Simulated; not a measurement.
Reactions of CH6SeSn, SMILES `C[Se][SnH3]`.

Gas-phase electronic energies from the program, PBE0-D4/def2-TZVP geometries. CCSD(T)/CBS is the MP2 limit (def2-TZVPP, def2-QZVPP) plus CCSD(T) − MP2 in def2-TZVPP, frozen cores. This one scheme is used for every species. DFT in def2-TZVPP. B3LYP here is the variant with VWN-RPA as its local correlation; programs differ in this. def2 core potentials past Kr. For Ga, Se, Sn, Ti outer-core shells are correlated without core-valence functions, which leaves a few kJ/mol of doubt a bond. Scalar relativity is left out up to krypton. Each species was taken in one conformer, which may not be the lowest.

```json
{"reaction": "`C[Se][SnH3]` + `C=N` → `C=[N][SnH3]` + `C[SeH]`", "B2PLYP (eV)": "0.83", "B3LYP-D4 (eV)": "0.86", "PBE0-D4 (eV)": "0.91", "CCSD/CBS(def2) (eV)": "0.91", "CCSD(T)/CBS(def2) (eV)": "0.90"}
{"reaction": "`C[Se][SnH3]` + `COC1=N[SiH]1C` → `C[O][SnH2][Se]C` + `C[SiH]1C=N1`", "B2PLYP (eV)": "-0.15", "B3LYP-D4 (eV)": "-0.15", "PBE0-D4 (eV)": "-0.05", "CCSD/CBS(def2) (eV)": "-0.28", "CCSD(T)/CBS(def2) (eV)": "-0.28"}
{"reaction": "`C[Se][SnH3]` + `S[Si]Cl` → `CS[Si]Cl` + `[SeH][SnH3]`", "B2PLYP (eV)": "0.05", "B3LYP-D4 (eV)": "0.03", "PBE0-D4 (eV)": "0.02", "CCSD/CBS(def2) (eV)": "0.07", "CCSD(T)/CBS(def2) (eV)": "0.06"}
{"reaction": "`C[Se][SnH3]` + `C[SiH](O)[GaH2]` → `C[SiH](O)[SnH3]` + `C[Se][GaH2]`", "B2PLYP (eV)": "-0.62", "B3LYP-D4 (eV)": "-0.60", "PBE0-D4 (eV)": "-0.62", "CCSD/CBS(def2) (eV)": "-0.59", "CCSD(T)/CBS(def2) (eV)": "-0.61"}
{"reaction": "`C[Se][SnH3]` + `CO[SiH](C)F` → `CO[SiH](F)[Se]C` + `[CH3][SnH3]`", "B2PLYP (eV)": "0.45", "B3LYP-D4 (eV)": "0.45", "PBE0-D4 (eV)": "0.43", "CCSD/CBS(def2) (eV)": "0.44", "CCSD(T)/CBS(def2) (eV)": "0.42"}
{"reaction": "`C[Se][SnH3]` + `[OH][Ti]([F])([Cl])[SeH]` → `C[Se][Ti]([OH])([F])[Cl]` + `[SeH][SnH3]`", "B2PLYP (eV)": "-0.08", "B3LYP-D4 (eV)": "-0.07", "PBE0-D4 (eV)": "-0.06", "CCSD/CBS(def2) (eV)": "-0.06", "CCSD(T)/CBS(def2) (eV)": "-0.08"}
{"reaction": "`C[Se][SnH3]` + `[CH3][AlH][SiH2]S` → `C[Se][SiH2]S` + `[CH3][AlH][SnH3]`", "B2PLYP (eV)": "-0.38", "B3LYP-D4 (eV)": "-0.37", "PBE0-D4 (eV)": "-0.38", "CCSD/CBS(def2) (eV)": "-0.37", "CCSD(T)/CBS(def2) (eV)": "-0.38"}
{"reaction": "`C[Se][SnH3]` + NH₃ → `[NH2][SnH3]` + `C[SeH]`", "B2PLYP (eV)": "0.86", "B3LYP-D4 (eV)": "0.91", "PBE0-D4 (eV)": "0.95", "CCSD/CBS(def2) (eV)": "0.92", "CCSD(T)/CBS(def2) (eV)": "0.93"}
{"reaction": "`C[Se][SnH3]` + `[Cl][AlH][Cl]` → `C[Se][Al]([Cl])[Cl]` + `[SnH4]`", "B2PLYP (eV)": "-0.42", "B3LYP-D4 (eV)": "-0.42", "PBE0-D4 (eV)": "-0.46", "CCSD/CBS(def2) (eV)": "-0.38", "CCSD(T)/CBS(def2) (eV)": "-0.39"}
{"reaction": "`C[Se][SnH3]` + `NCF` → `FC[NH][SnH3]` + `C[SeH]`", "B2PLYP (eV)": "0.84", "B3LYP-D4 (eV)": "0.87", "PBE0-D4 (eV)": "0.92", "CCSD/CBS(def2) (eV)": "0.88", "CCSD(T)/CBS(def2) (eV)": "0.87"}
```

Largest T1 diagnostic: 0.023, for `[OH][Ti]([F])([Cl])[SeH]`.

Wall-clock times of runs on species here (4 to 13 atoms): PBE0-D4/def2-TZVPP single point (28 runs), 0.35 to 7.5 s each on 2 to 4 threads, plus one NVIDIA H100 GPU for 3 of the runs; B3LYP-D4/def2-TZVPP single point (28 runs), 0.45 to 12 s each on 2 to 4 threads, plus one NVIDIA H100 GPU for 3 of the runs; CCSD(T)/def2-QZVPP single point (6 runs), 3.9 to 21 s each on 2 to 4 threads, plus one NVIDIA H100 GPU for 2 of the runs; CCSD(T)/def2-TZVPP single point (28 runs), 1.2 s to 16 min each on 2 to 4 threads, plus one NVIDIA H100 GPU for 5 of the runs; PBE0-D4/def2-TZVP relaxation (28 runs), 2.1 s to 1.9 min each on 2 to 4 threads, plus one NVIDIA H100 GPU for 4 of the runs; PBE0-D4/def2-TZVP vibrational analysis (19 runs), 4.3 s to 4.6 min each on 2 to 4 threads. They ran on various AMD EPYC, Arm Neoverse and Intel Xeon processors (where recorded). Some hosts and some GPUs were shared, so the times are rough. The program was a development build.
